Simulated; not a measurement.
1,2-elimination

Start structure (CH3BBrF, singlet), relaxed at PBE0-D4/def2-TZVP:

```
7
angstrom
B -0.0546 0.8004 -0.1348
Br 1.3013 1.5414 -1.2873
C -0.0868 -0.7114 0.2126
H 0.8363 -0.9953 0.7272
F -0.9410 1.6505 0.3388
H -0.1175 -1.3129 -0.7000
H -0.9377 -0.9726 0.8435
```

The step: CH₃BBrF ([CH3][B]([F])[Br]) → CH₂BF ([CH2][B][F]) + HBr; bonds formed: Br2–H4; bonds broken: B1–Br2, C3–H4. Program: an electronic-structure code. Basis: def2-TZVPP and def2-QZVPP. Cores are frozen in the correlated methods. Filled d shells of the heavier atoms are correlated. The def2 sets are not built for correlating such inner shells, so the correlated values are less sure here. Extrapolation: Hartree–Fock as exp(−7.88 √X), correlation as X^−2.97. Energies below are by CCSD(T) at an estimated basis limit (MP2 extrapolated from triple and quadruple zeta, plus CCSD(T) − MP2 in triple zeta).

What are the electronic barrier and the energy of the step, from the start structure to the end structure? (An estimate is asked for; the value comes from the calculation.)

Computed: Barrier 336.6 kJ/mol; step energy 308.7 kJ/mol (uphill); reverse barrier, their difference, 28.0 kJ/mol. Barrier and step energy count from the start structure, the reverse barrier from the end structure.

The saddle point: One imaginary mode of 344i cm⁻¹.
```csv
pair,start (Å),saddle (Å),end (Å)
Br2–H4,3.27,1.55,1.47
B1–Br2,1.93,2.67,3.83
C3–H4,1.09,1.83,2.02
```

Zero-point energy (harmonic, PBE0-D4): ZPE is 115.2 kJ/mol at the start and 95.7 kJ/mol at the saddle, so the barrier goes from 336.6 to 317.1 kJ/mol.

No T1 diagnostic of these runs exceeds 0.012.

Labels in which every atom is bracketed show which atoms are joined, not bond orders.

For scale, one of the runs: CCSD(T)/def2-TZVPP, 183 basis functions, launched by `dft run in.yaml --threads 4 --pin off --events-out ev --progress --plain --max-ram 9574MiB`. Time: 69 s of wall clock on 4 CPU threads of an Intel Xeon; the host was shared. Peak host memory: 2 GiB.
